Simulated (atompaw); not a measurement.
## Plane-wave convergence, PAW (atompaw) potential for platinum (Pt)

* Element: Pt (Z = 78)
* Generator: atompaw 4.2.0.5
* Type: PAW
* Functional: PBEsol
* Relativity: scalar-relativistic
* Frozen core: [Xe] 4f14
* Valence charge: 10
* Reference configuration: 5d9 6s0 6p0 (charge +1)
* Partial waves: 6s (bound, empty): rc 2.95 bohr; 6s channel at 1.3 Ry: rc 2.35 bohr; 6p (bound, empty): rc 2.95 bohr; 6p channel at 0.65 Ry: rc 2.95 bohr; 5d (bound): rc 2.95 bohr; 5d channel at -0.45 Ry: rc 2.95 bohr
* Local potential: bessel scheme, radius 2.00 bohr
* Core correction: smooth core density matched at 2.28 bohr
* Augmentation charge: sinc compensation charge, radius 2.75 bohr; PAW radius 2.95 bohr; waves and projectors: custom rrkj vanderbiltortho

The pseudo-atom Hamiltonian at the reference potential is diagonalised in spherical Bessel functions j_l(qr) that vanish at 20 bohr, with q² up to the cutoff. All-electron valence levels (Ry): 6s -0.9477, 6p -0.4824, 5d -1.0535.

How do the lowest levels (Ry) of each channel move with the cutoff, and are there ghosts?

```json
{"cutoff (Ry)": "8", "s #1": "-0.9477", "p #1": "-0.4824", "p #2": "-0.1405", "d #1": "-1.0459", "d #2": "-0.1350", "f #1": "-0.0492", "f #2": "0.0491", "Σ f·Δε (mRy)": "68.0"}
{"cutoff (Ry)": "10", "s #1": "-0.9477", "p #1": "-0.4824", "p #2": "-0.1405", "d #1": "-1.0517", "d #2": "-0.1364", "f #1": "-0.0493", "f #2": "0.0491", "Σ f·Δε (mRy)": "15.9"}
{"cutoff (Ry)": "12", "s #1": "-0.9477", "p #1": "-0.4824", "p #2": "-0.1405", "d #1": "-1.0532", "d #2": "-0.1382", "f #1": "-0.0493", "f #2": "0.0491", "Σ f·Δε (mRy)": "3.1"}
{"cutoff (Ry)": "15", "s #1": "-0.9477", "p #1": "-0.4824", "p #2": "-0.1405", "d #1": "-1.0533", "d #2": "-0.1412", "f #1": "-0.0493", "f #2": "0.0491", "Σ f·Δε (mRy)": "1.9"}
{"cutoff (Ry)": "18", "s #1": "-0.9477", "p #1": "-0.4824", "p #2": "-0.1405", "d #1": "-1.0534", "d #2": "-0.1448", "f #1": "-0.0493", "f #2": "0.0491", "Σ f·Δε (mRy)": "0.7"}
{"cutoff (Ry)": "21", "s #1": "-0.9477", "p #1": "-0.4824", "p #2": "-0.1405", "d #1": "-1.0535", "d #2": "-0.1450", "f #1": "-0.0493", "f #2": "0.0491", "Σ f·Δε (mRy)": "0.3"}
{"cutoff (Ry)": "25", "s #1": "-0.9477", "p #1": "-0.4824", "p #2": "-0.1405", "d #1": "-1.0535", "d #2": "-0.1450", "f #1": "-0.0493", "f #2": "0.0491", "Σ f·Δε (mRy)": "0.2"}
{"cutoff (Ry)": "400", "s #1": "-0.9477", "p #1": "-0.4825", "p #2": "-0.1405", "d #1": "-1.0535", "d #2": "-0.1452", "f #1": "-0.0493", "f #2": "0.0491", "Σ f·Δε (mRy)": "0.0"}
```

Result: no extra level below or beside the all-electron valence levels (s, p, d, f tested); 10 mRy is reached at 12 Ry and 1 mRy at 18 Ry.

Timing: the atompaw run behind this took 13 s of wall time on one thread (processor not recorded).
